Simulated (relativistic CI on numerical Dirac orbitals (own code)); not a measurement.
## Line list: Electric-dipole lines, Ts CXIV

Calculated at this level of theory: Dirac-Coulomb-Breit CI, orbitals from a KLI potential per configuration, QED by a radiative potential, unscaled Slater integrals (own radial code, finite nucleus).

CI space (outside the closed core 1s2): 2s2, 2s.2p, 2p2, 2p.3s, 2s.3s, 2p.3p, 2s.3p, 2s.3d, 2s.4s, 2s.4p, 2s.4d, 2s.4f, 2s.5s, 2s.5p, 2s.5d, 3s2, 2s.5f, 2s.5g, 3s.3p, 3p2. Levels of other configurations are missing.

| λ vac (Å) | Lower | Upper | A (s⁻¹) | gf | Branching (%) |
| --- | --- | --- | --- | --- | --- |
| 0.3053 | 2s.2p 3P°_0 [2] | 2s.3d 3D_1 [22] | 8.30e+15 | 3.48e-01 | 59.5 |
| 0.3056 | 2s.2p 3P°_1 [3] | 2s.3d 3D_2 [21] | 1.27e+16 | 8.92e-01 | 85.1 |
| 0.3398 | 2s.2p 3P°_2 [5] | 2p.3p 3P_1 [44] | 6.51e+15 | 3.38e-01 | 68.1 |
| 0.3399 | 2s.2p 3P°_2 [5] | 2p.3p 3D_2 [43] | 3.92e+15 | 3.39e-01 | 40.9 |
| 0.3415 | 2s2 1S_0 [1] | 2s.3p 3P°_1 [12] | 4.86e+15 | 2.55e-01 | 94.3 |
| 0.3515 | 2s.2p 3P°_2 [5] | 2s.4d 3D_3 [35] | 3.58e+15 | 4.65e-01 | 75.3 |
| 0.4668 | 2s.2p 3P°_2 [5] | 2s.3d 3D_3 [25] | 1.08e+16 | 2.46e+00 | 99.9 |
| 0.4696 | 2s.2p 1P°_1 [6] | 2s.3d 1D_2 [26] | 9.68e+15 | 1.60e+00 | 87.1 |
| 0.5869 | 2s.2p 3P°_2 [5] | 2s.3s 3S_1 [11] | 2.52e+15 | 3.90e-01 | 65.5 |
| 0.8083 | 2s.2p 3P°_2 [5] | 2p2 3P_2 [9] | 1.70e+15 | 8.32e-01 | 50.6 |
| 0.8107 | 2s.3s 3S_1 [11] | 2p.3s 3P°_2 [41] | 1.66e+15 | 8.20e-01 | 42.5 |
| 0.8115 | 2s2 1S_0 [1] | 2s.2p 1P°_1 [6] | 2.17e+15 | 6.41e-01 | 96.1 |
| 0.8123 | 2s.3p 3P°_1 [12] | 2p.3p 3D_2 [43] | 1.56e+15 | 7.74e-01 | 16.3 |
| 0.8129 | 2s.2p 3P°_0 [2] | 2p2 3P_1 [7] | 1.12e+15 | 3.33e-01 | 66.0 |
| 0.8136 | 2s.3p 3P°_2 [19] | 2p.3p 3D_3 [63] | 1.67e+15 | 1.16e+00 | 48.6 |
| 0.8145 | 2s.2p 3P°_1 [3] | 2p2 1D_2 [8] | 1.65e+15 | 8.22e-01 | 99.9 |
| 0.8181 | 2s.2p 1P°_1 [6] | 2p2 3P_2 [9] | 1.63e+15 | 8.19e-01 | 48.6 |
| 0.9618 | 2s.3d 3D_3 [25] | 2s.5f 3F°_4 [57] | 7.76e+14 | 9.68e-01 | 59.9 |
| 1.2891 | 2s.3p 3P°_2 [19] | 2s.4d 3D_3 [35] | 1.15e+15 | 2.00e+00 | 24.2 |
| 1.2902 | 2s.3p 1P°_1 [20] | 2s.4d 1D_2 [37] | 1.03e+15 | 1.29e+00 | 21.3 |
| 1.2943 | 2s.3d 3D_2 [21] | 2s.4f 3F°_3 [36] | 2.34e+15 | 4.11e+00 | 87.5 |
| 1.2943 | 2s.3d 3D_1 [22] | 2s.4f 3F°_2 [38] | 2.12e+15 | 2.66e+00 | 79.4 |
| 1.3946 | 2s.3d 3D_3 [25] | 2s.4f 3F°_4 [39] | 2.31e+15 | 6.07e+00 | 94.6 |
| 1.3983 | 2s.3d 1D_2 [26] | 2s.4f 1F°_3 [40] | 2.20e+15 | 4.51e+00 | 90.0 |
| 1.6805 | 2s.3p 3P°_2 [19] | 2s.4s 3S_1 [27] | 6.54e+14 | 8.31e-01 | 28.4 |
| 2.7368 | 2s.3s 3S_1 [11] | 2s.3p 3P°_2 [19] | 2.76e+14 | 1.55e+00 | 80.7 |
| 2.7633 | 2s.3p 3P°_1 [12] | 2s.3d 3D_2 [21] | 1.73e+14 | 9.93e-01 | 1.2 |
| 2.7637 | 2p.3s 3P°_1 [17] | 2p.3p 3D_2 [23] | 2.37e+14 | 1.35e+00 | 22.4 |
| 2.7698 | 2p.3s 3P°_2 [41] | 2p.3p 3D_3 [63] | 2.67e+14 | 2.15e+00 | 7.8 |
| 2.7714 | 2s.4p 3P°_2 [31] | 2s.5d 3D_3 [53] | 2.30e+14 | 1.85e+00 | 9.2 |
| 2.7716 | 2s.4p 1P°_1 [32] | 2s.5d 1D_2 [55] | 2.07e+14 | 1.19e+00 | 8.1 |
| 2.7796 | 2s.4d 3D_1 [34] | 2s.5f 3F°_2 [56] | 3.74e+14 | 2.16e+00 | 26.2 |
| 2.7802 | 2s.4d 3D_2 [33] | 2s.5f 3F°_3 [54] | 4.15e+14 | 3.36e+00 | 29.2 |
| 2.7825 | 2s.3s 1S_0 [13] | 2s.3p 1P°_1 [20] | 1.71e+14 | 5.95e-01 | 7.6 |
| 2.9665 | 2s.4d 3D_3 [35] | 2s.5f 3F°_4 [57] | 4.36e+14 | 5.18e+00 | 33.7 |
| 2.9727 | 2s.4d 1D_2 [37] | 2s.5f 1F°_3 [60] | 4.16e+14 | 3.86e+00 | 32.2 |
| 2.9728 | 2s.4f 3F°_3 [36] | 2s.5g 3G_4 [58] | 7.19e+14 | 8.57e+00 | 93.1 |
| 2.9742 | 2s.4f 3F°_2 [38] | 2s.5g 3G_3 [59] | 6.85e+14 | 6.35e+00 | 88.7 |
| 3.0596 | 2s.4f 3F°_4 [39] | 2s.5g 3G_5 [61] | 7.16e+14 | 1.11e+01 | 96.5 |
| 3.0612 | 2s.4f 1F°_3 [40] | 2s.5g 1G_4 [62] | 6.96e+14 | 8.80e+00 | 93.8 |
| 3.6993 | 2s.4p 3P°_2 [31] | 2s.5s 3S_1 [45] | 2.10e+14 | 1.29e+00 | 16.1 |
| 6.6892 | 2s.4s 3S_1 [27] | 2s.4p 3P°_2 [31] | 6.58e+13 | 2.21e+00 | 22.8 |
| 6.7455 | 2s.4p 3P°_1 [29] | 2s.4d 3D_2 [33] | 5.84e+13 | 1.99e+00 | 0.9 |
| 13.413 | 2s.5s 3S_1 [45] | 2s.5p 3P°_2 [49] | 2.09e+13 | 2.82e+00 | 9.1 |
| 13.509 | 2s.5p 3P°_1 [47] | 2s.5d 3D_2 [51] | 1.98e+13 | 2.71e+00 | 0.6 |

Terms are leading LS components. Brackets give the number of a level in order of energy, since labels repeat. The list gives strong lines, with weight on those to low levels, without lines whose two gauges differ by over a factor of 2.5, among the lowest 66 of 76 levels, so that lines to higher ones, which can be the strongest, are missing. Levels whose partners in the same complex of configurations lie outside the list can be far off, and so can their lines. Rates are taken at the computed energies, electric ones in the length gauge.

At this charge energies of transitions that change n are usually good to better than 1 %, and those within a shell (Δn = 0) to a few per cent.

LS names give the leading component of a level, which can be under half, so a name can repeat, a term be missing and a line seem to break the LS rules.

The calculation behind this took 1.8 s (wall time) on one thread (processor not recorded).
